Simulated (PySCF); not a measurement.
Compound: C6H8FNP (charge +1).
Atom-mapped SMILES: `[NH2:1][PH2+:2][c:3]1[cH:4][cH:5][cH:6][c:7]([F:8])[cH:9]1`

Structure used (GFN2-xTB), in Å, numbered top down from 1:
```xyz
17
C6H8FNP angstrom
N      2.7527    0.7573    0.4969
P      1.9314   -0.6124    0.1560
C      0.1766   -0.2736    0.1624
C     -0.7231   -1.2756    0.5274
C     -2.0824   -1.0120    0.4994
C     -2.5486    0.2334    0.1118
C     -1.6364    1.2154   -0.2521
F     -2.0759    2.4136   -0.6264
C     -0.2711    0.9844   -0.2383
H      2.4653    1.2978    1.3074
H      3.7584    0.7755    0.3608
H      2.4110   -0.9951   -1.0770
H      2.1736   -1.6919    0.9925
H     -0.3621   -2.2469    0.8321
H     -2.7839   -1.7806    0.7827
H     -3.6039    0.4553    0.0864
H      0.4114    1.7674   -0.5340
```

Probes without a nucleus sit at each ring's centroid and 1 Å off its mean plane on both sides; NICS is minus the shielding there, NICSzz its component along the normal. Level: GIAO PBE0/pcSseg-1 (PySCF, non-relativistic, gas phase) on the GFN2-xTB geometry, one conformer.

Ring bond lengths (Å), with Mayer bond orders in brackets: C3–C4 1.395 (1.36), C4–C5 1.385 (1.46), C5–C6 1.385 (1.42), C6–C7 1.389 (1.41), C7–C9 1.385 (1.45), C9–C3 1.394 (1.32).

Q: What do the NICS probes read (ppm)?

A: 
```tsv
ring	type	NICS(0)	NICS(1), two faces	NICS(1)zz, two faces	rms pucker (Å)	centre to ring atoms, mean (Å)
C3–C4–C5–C6–C7–C9	6-membered carbocycle; formal bonds all aromatic	-9.4	-11.0 / -11.2	-27.2 / -27.2	0.00	1.39
```

Q: What do they say, and how far can they be read as aromaticity?

A: 
- C3–C4–C5–C6–C7–C9: mean NICS(1)zz -27.2 ppm, shielded. For a flat ring without four-coordinate atoms the NICS criterion counts such a value as aromatic.

Q: And the bond-length index? HOMA = 1 − mean of α(R − Ropt)² over the ring bonds, with Krygowski's 1993 parameters (CC: Ropt 1.388 Å, α 257.7 Å⁻²).

A: 
- C3–C4–C5–C6–C7–C9: HOMA 0.99 = 1 − EN − GEO, with mean bond length 1.389 Å, EN = α(Ropt − mean)² = 0.000 and GEO = α × variance = 0.005. The geometric and the magnetic index point the same way.

Q: What is the mean of the two in-plane components of NICS at the first NICS(1) probe listed for ring C3–C4–C5–C6–C7–C9, 1 Å off the ring?

A: The isotropic value is a third of the trace: (3 × -11.0 − (-27.2))/2 = -2.9 ppm.

Q: What are the shieldings of the ring atoms and their hydrogens in the same run (means over atoms taken as equivalent)?

A: 
```csv
atoms,environment,σ isotropic (ppm),"principal values of the symmetric part, first atom (ppm)"
C3,substituted aromatic carbon,75.4,"-20.8, 87.2, 159.9"
C4,aromatic CH carbon,53.2,"-57.2, 36.8, 179.9"
C5,aromatic CH carbon,45.1,"-62.3, 18.9, 178.7"
C6,aromatic CH carbon,49.5,"-40.4, 19.4, 169.7"
C7,aromatic C–F carbon,11.7,"-77.8, 22.7, 90.1"
C9,aromatic CH carbon,61.5,"-31.2, 39.3, 176.3"
H14,aromatic hydrogen,23.95,"20.1, 23.5, 28.2"
H15,aromatic hydrogen,23.26,"19.7, 24.1, 26.1"
H16,aromatic hydrogen,23.29,"19.8, 23.6, 26.5"
H17,aromatic hydrogen,23.61,"18.8, 22.8, 29.2"
```

The PBE0/pcSseg-1 NMR shielding run behind this (17 atoms in its input) took 26 s on one thread of Arm Neoverse V2, with a peak memory of 0.92 GiB. The host was shared with other jobs, which can slow a run.
